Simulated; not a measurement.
An input meant for Li₆H₇⁻ (charge -1, singlet; atoms displaced at random, 0.15 Å in each coordinate; with a point charge).

```yaml
crystal:
  periodic: [false, false, false]
  atoms:
    - {symbol: Li, position_ang: [1.418265, -2.243008, -1.705885]}
    - {symbol: Li, position_ang: [3.805634, 0.651028, 1.383814]}
    - {symbol: Li, position_ang: [-1.982625, 2.102327, 2.776588]}
    - {symbol: Li, position_ang: [0.443633, 2.444070, -1.590552]}
    - {symbol: Li, position_ang: [-2.043541, -0.977527, -2.358491]}
    - {symbol: Li, position_ang: [-1.666262, -2.539891, 2.329250]}
    - {symbol: H, position_ang: [1.965664, 3.599942, 0.287981]}
    - {symbol: H, position_ang: [0.018772, -0.333208, 0.425445]}
    - {symbol: H, position_ang: [4.517564, -2.719501, -0.327643]}
    - {symbol: H, position_ang: [0.022227, -0.216187, -4.289877]}
    - {symbol: H, position_ang: [-3.205249, 2.822033, -0.796512]}
    - {symbol: H, position_ang: [-1.609543, -4.283120, -0.618212]}
    - {symbol: H, position_ang: [-1.819650, -0.372976, 4.856196]}
basis:
  gaussian: {orbitals: STO-3G, point_charges: [{charge: -1.00, position_ang: [5.670, -0.895, 0.013]}]}
total_charge: -1
hamiltonian: {xc: {name: SVWN5}}
output: {forces: true}
```

```sh
$ dft run in.yaml --threads 4 --pin off --events-out ev --progress --plain --max-ram 3916MiB
```

It prints (some lines left out):

```
Functional definition: SVWN5
445 factors; integrals over basis functions are off by at most 8.4e-4 eV
mean field evaluation 1: about -1250.3932 eV, gradient 2.4e1 eV
mean field evaluation 2: about -1101.5333 eV, gradient 9.8e1 eV
mean field evaluation 4: about -1244.7292 eV, gradient 2.9e1 eV
mean field evaluation 8: about -1267.9163 eV, gradient 1.0e1 eV
mean field evaluation 16: about -1268.9034 eV, gradient 3.6e-3 eV
mean field evaluation 32: about -1257.9726 eV, gradient 2.1e1 eV
mean field evaluation 64: about -1265.0761 eV, gradient 1.1e1 eV
mean field evaluation 96: about -1268.7790 eV, gradient 2.4e0 eV
mean field -1268.90336415 eV, -46.6313385390 hartree, gradient 1.8e-5 eV, S^2 0.000000; 6 other end points of the search recorded, 0 dependent functions left out
reference -1268.90344381 eV, -46.6313414663 hartree; 13, 13 occupied and 24, 24 virtual orbitals, 445 factors
Total energy: -1268.90344381 eV, -46.6313414663 hartree
Atom 0 at     1.418265    -2.243008    -1.705885 Å, force     0.062317     0.523595     0.940426 eV/Å
Atom 1 at     3.805634     0.651028     1.383814 Å, force    -0.075229    -0.522937    -1.218614 eV/Å
Atom 2 at    -1.982625     2.102327     2.776588 Å, force    -0.046970    -1.113302    -0.287978 eV/Å
Atom 3 at     0.443633     2.444070    -1.590552 Å, force     0.267790    -0.016005     1.852192 eV/Å
Atom 4 at    -2.043541    -0.977527    -2.358491 Å, force     1.778827     0.311249    -0.079055 eV/Å
Atom 5 at    -1.666262    -2.539891     2.329250 Å, force     0.374858     0.847136    -0.785222 eV/Å
Atom 6 at     1.965664     3.599942     0.287981 Å, force    -0.680165    -1.128021    -1.196646 eV/Å
Atom 7 at     0.018772    -0.333208     0.425445 Å, force    -0.148718    -0.400547    -0.531672 eV/Å
Atom 8 at     4.517564    -2.719501    -0.327643 Å, force    -1.148575     0.498992    -0.376368 eV/Å
Atom 9 at     0.022227    -0.216187    -4.289877 Å, force    -0.956244    -0.486271     1.462472 eV/Å
Atom 10 at    -3.205249     2.822033    -0.796512 Å, force     0.836895    -0.354280     0.534828 eV/Å
Atom 11 at    -1.609543    -4.283120    -0.618212 Å, force     0.094250     1.083139     0.570874 eV/Å
Atom 12 at    -1.819650    -0.372976     4.856196 Å, force    -0.077746     0.235434    -1.488439 eV/Å
Dipole moment:     2.843383    -0.245677     0.306303 e Å
```

(1) Something in this input is off. What?

Answers

(1) The coordinates are in bohr but typed as ångström. The run converged. The result belongs to that input, not to the species as meant. The highest occupied level of an anion often lies above zero with these methods, and sets without diffuse functions describe the outer electron poorly.

The run behind this (13 atoms in its input) took 1.4 s of wall time on 4 threads of Arm Neoverse V2. The host was shared with other jobs. The program was a development build.
